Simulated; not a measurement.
Reactions of `BC(C)(Cl)Cl`.

Program: an electronic-structure code. Geometries: PBE0-D4/def2-TZVP. ΔE: electronic, gas phase. CCSD(T)/CBS is the MP2 limit (def2-TZVPP, def2-QZVPP) plus CCSD(T) − MP2 in def2-TZVPP, frozen cores. This one scheme is used for every species, atoms too. For atomizations the MP2-based limit and the directly extrapolated one differ by several kJ/mol either way, and by 10 to 25 for some Ge, Se and Sn compounds, so smaller differences from it don't rank the levels. No spin–orbit coupling; open shells (•) take unrestricted orbitals. Spin–orbit coupling would lower the free atoms: a little for B, C, Cl. For As, Br outer-core shells are correlated without core-valence functions, so the limit isn't a true one: a few kJ/mol of doubt a bond, and 10 to 20 or more in all where bonds break to atoms. Scalar relativity is left out up to krypton. Each species was taken in one conformer, which may not be the lowest. Close contacts that the SMILES don't draw, and that count in the energies: Cl···B 2.11 Å in `BC(C)(Cl)Cl`; Cl···B 2.08 Å in `BC(C)(F)Cl`.

| reaction | CCSD(T)/CBS(def2) (kJ/mol) |
| --- | --- |
| `BC(C)(Cl)Cl` + H–F → `BC(C)(F)Cl` + HCl | 11 |
| `BC(C)(Cl)Cl` → B• + 2 C• + 2 Cl• + 5 H• | ? |
| `BC(C)(Cl)Cl` + `N[AsH][SiH3]` → `B[AsH]N` + `CC([SiH3])(Cl)Cl` | 30 |
| `BC(C)(Cl)Cl` + `OCCO` → `BOCCO` + `CC(Cl)Cl` | ? |
| `BC(C)(Cl)Cl` + H₂ → `CC(Cl)Cl` + BH₃ | ? |
| `BC(C)(Cl)Cl` → `CCB(Cl)Cl` | -300 |
| `BC(C)(Cl)Cl` + `[AlH2][SH]` → `B[S][AlH2]` + `CC(Cl)Cl` | -68 |
| `BC(C)(Cl)Cl` + `OC[SiH](F)F` → `BOC[SiH](F)F` + `CC(Cl)Cl` | -137 |
| `BC(C)(Cl)Cl` + `BC(C)CC` → `BCC(B)C` + `CC(C)(Cl)Cl` | -24 |
| `BC(C)(Cl)Cl` + `C[SiH](O)Br` → `BO[SiH](C)Br` + `CC(Cl)Cl` | -123 |

(1) Fill in the missing values. (Best estimate.)

Largest T1 diagnostic: 0.014, for `B[AsH]N`.

Answers

(1) The program gave: `BC(C)(Cl)Cl` → B• + 2 C• + 2 Cl• + 5 H•: +3517.4 kJ/mol; `BC(C)(Cl)Cl` + `OCCO` → `BOCCO` + `CC(Cl)Cl`: -127.2 kJ/mol; `BC(C)(Cl)Cl` + H₂ → `CC(Cl)Cl` + BH₃: +0.4 kJ/mol.

Wall-clock times of runs on species here (2 to 16 atoms): PBE0-D4/def2-TZVPP single point (22 runs), 0.05 to 4.4 s each; MP2/def2-QZVPP single point (15 runs), 6 to 45 s each; PBE0-D4/def2-TZVP relaxation (22 runs), 0.15 to 48 s each; PBE0-D4/def2-TZVP vibrational analysis (16 runs), 0.15 s to 3.5 min each. They ran on 2 to 4 threads of various AMD EPYC, Arm Neoverse and Intel Xeon processors (where recorded). Some hosts were shared with other jobs. The program was a development build.
